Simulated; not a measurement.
Cm69+, 27 electrons, occupied as [Ar] 3d9. Calculated with a radial shooting solver on a logarithmic mesh with Libxc functionals: Dirac Kohn-Sham, BLYP, spin-unpolarised, spherical densities, finite nucleus; open shells fill j = l - 1/2 first; Fermi nuclear charge, rms radius 5.8153 fm.

Unscreened Slater integrals over Kohn-Sham orbitals (eV). Large and small components are both included.

F0(3d5/2,3d5/2): 192.41
F2(3d5/2,3d5/2): 99.350
F4(3d5/2,3d5/2): 64.239
F0(3d5/2,3d3/2): 196.26
F2(3d5/2,3d3/2): 100.45
G2(3d5/2,3d3/2): 97.043
G4(3d5/2,3d3/2): 62.695
F0(3d5/2,3p3/2): 178.56
F2(3d5/2,3p3/2): 85.037
G1(3d5/2,3p3/2): 88.778
G3(3d5/2,3p3/2): 59.784
F0(3d5/2,3p1/2): 191.77
G3(3d5/2,3p1/2): 69.163
F0(3d3/2,3d3/2): 200.47
F2(3d3/2,3d3/2): 101.97
F0(3d3/2,3p3/2): 181.61
F2(3d3/2,3p3/2): 84.511
G1(3d3/2,3p3/2): 85.774
G3(3d3/2,3p3/2): 57.721
F0(3d3/2,3p1/2): 195.68
G1(3d3/2,3p1/2): 108.30
F0(3p3/2,3p3/2): 170.73
F2(3p3/2,3p3/2): 84.326
F0(3p3/2,3p1/2): 181.35
G2(3p3/2,3p1/2): 82.562
F0(3p1/2,3p1/2): 195.35

The run behind this took 0.09 s (wall time) on one thread (processor not recorded).
